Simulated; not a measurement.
Reaction (ligand exchange at the Al–Se bond): `C[Se][AlH][F]` + HBr → `[F][AlH][Br]` + `C[SeH]`

Calculated with an electronic-structure code (gas phase, PBE0-D4/def2-TZVP geometries, no zero-point term in ΔE). CBS: MP2 limit from def2 TZ/QZ plus the TZ coupled-cluster correction, frozen cores. Functionals use def2-TZVPP. B3LYP here is the variant with VWN-RPA as its local correlation; programs differ in this. For Br, Se outer-core shells are correlated without core-valence functions, which leaves a few kJ/mol of doubt a bond. Scalar relativity is left out up to krypton. One conformer a species, not always the lowest.

Is it downhill or uphill in electronic energy at CCSD(T)/CBS, and by how much? (An estimate is asked.)

Computed: Downhill: ΔE = -45.9 kJ/mol.

What do these levels give: r2SCAN-D4, B97M-V, B3LYP-D4, CAM-B3LYP-D4, ωB97X-V, B2PLYP, PBE, BLYP, LC-ωPBE, MP2/def2-SVP, CCSD/def2-SVP, CCSD(T)/def2-TZVPP? (An estimate is asked.)

Computed: r2SCAN-D4 -46.3, B97M-V -48.1, B3LYP-D4 -45.8, CAM-B3LYP-D4 -48.7, ωB97X-V -48.9, B2PLYP -48.9, PBE -42.1, BLYP -47.5, LC-ωPBE -48.9, MP2/def2-SVP -49.1, CCSD/def2-SVP -50.1, CCSD(T)/def2-TZVPP -45.9 kJ/mol.

What do rigid-rotor, harmonic-oscillator terms from PBE0-D4/def2-TZVP frequencies (298.15 K, 1 bar) make of the CCSD(T)/CBS value? (Best estimate.)

The calculation gave: ΔZPE = +3.2 kJ/mol, ΔH = -45.6 kJ/mol, ΔS = 15 J/(mol·K), ΔG = -49.9 kJ/mol.

Largest T1 diagnostic among the species: 0.010.

Leaving LDA and LC-ωPBE aside and taking each functional with its dispersion term where it has one, the values, not all of them listed here, spread over 10.1 kJ/mol, from BHLYP-D4 to PBE-D4. LDA lies +4.1 kJ/mol from PBE without D4. In def2-TZVPP, CCSD(T) changes the Hartree–Fock value by +15.2 kJ/mol (the triples alone add +2.6 kJ/mol) and MP2 changes it by +14.6 kJ/mol. From BLYP to BHLYP (50 % exact exchange), in def2-TZVPP and without D4, ΔE moves by −6.0 kJ/mol.

Wall-clock times of runs on species here (2 to 8 atoms): LC-wPBE/def2-TZVPP single point, 0.55 s on 2 threads; PBE-D4/def2-TZVPP single point (4 runs), 0.55 to 1.6 s each on 2 to 4 threads; CAM-B3LYP-D4/def2-TZVPP single point (4 runs), 0.53 to 2.2 s each on 2 to 4 threads; r2SCAN-D4/def2-TZVPP single point (4 runs), 1.1 to 3.5 s each on 2 to 4 threads; PBE0-D4/def2-TZVP relaxation (4 runs), 2.5 to 15 s each on 2 to 4 threads; PBE0-D4/def2-TZVP vibrational analysis (4 runs), 3.5 to 75 s each on 2 to 4 threads. The processor was AMD EPYC 7R13 (where recorded). Some hosts were shared with other jobs. The program was a development build.
